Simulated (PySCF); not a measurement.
What does the PBE0-D3(BJ)/def2-SVP structure of `c1c([o+]ccc1N)B(F)F` look like in three dimensions? (Charge +1.)

```xyz
15
C5H5BF2NO angstrom
N     -2.047   -1.221    0.616
C     -1.081   -0.372    0.319
C     -1.269    1.039    0.362
C     -0.227    1.855    0.047
O      0.964    1.395   -0.297
C      1.200    0.077   -0.357
B      2.679   -0.326   -0.770
F      3.570    0.592   -0.984
F      2.951   -1.598   -0.877
C      0.221   -0.824   -0.065
H     -1.899   -2.224    0.583
H     -2.969   -0.900    0.892
H     -2.227    1.481    0.640
H     -0.273    2.946    0.050
H      0.454   -1.889   -0.128
```

Any rigid rotation of these coordinates is as good. Atoms count from 1 in this order. C4 (aromatic CH next to a ring oxygen) is planar (angles 124.5°, 122.8° and 112.7°, sum 360.0°, 0.00 Å off the plane of its three neighbours). Of the pairs four or more bonds apart, F9···H15 is among the closest relative to their van der Waals radii: 2.62 Å, 98 % of the sum of Bondi's values. The C–C distances run from 1.360 Å (C3–C4, aromatic) to 1.430 Å (C2–C10, aromatic), a spread of 0.070 Å. The 10 heavy atoms lie in one plane (0.020 Å rms).

Bonds between heavy atoms (Å): N1–C2 1.321, C2–C3 1.424, C3–C4 1.360, C4–O5 1.323, O5–C6 1.341, C6–B7 1.587, B7–F8 1.298, B7–F9 1.305, C6–C10 1.362, C2–C10 1.430.

Theory: PBE0-D3(BJ)/def2-SVP geometry optimisation, gas phase in PySCF.

Point group: near Cs, missed by 0.11 Å at most; the miss may be what the optimiser left on a soft mode. No PBE0-D3(BJ)/def2-SVP frequencies stand behind this structure, so it isn't proved a minimum.

The run took 2.0 min on one thread, Arm Neoverse V2 (aarch64), no GPU, shared host, and the process peaked at 0.90 GiB of memory. This is the geometry optimisation.
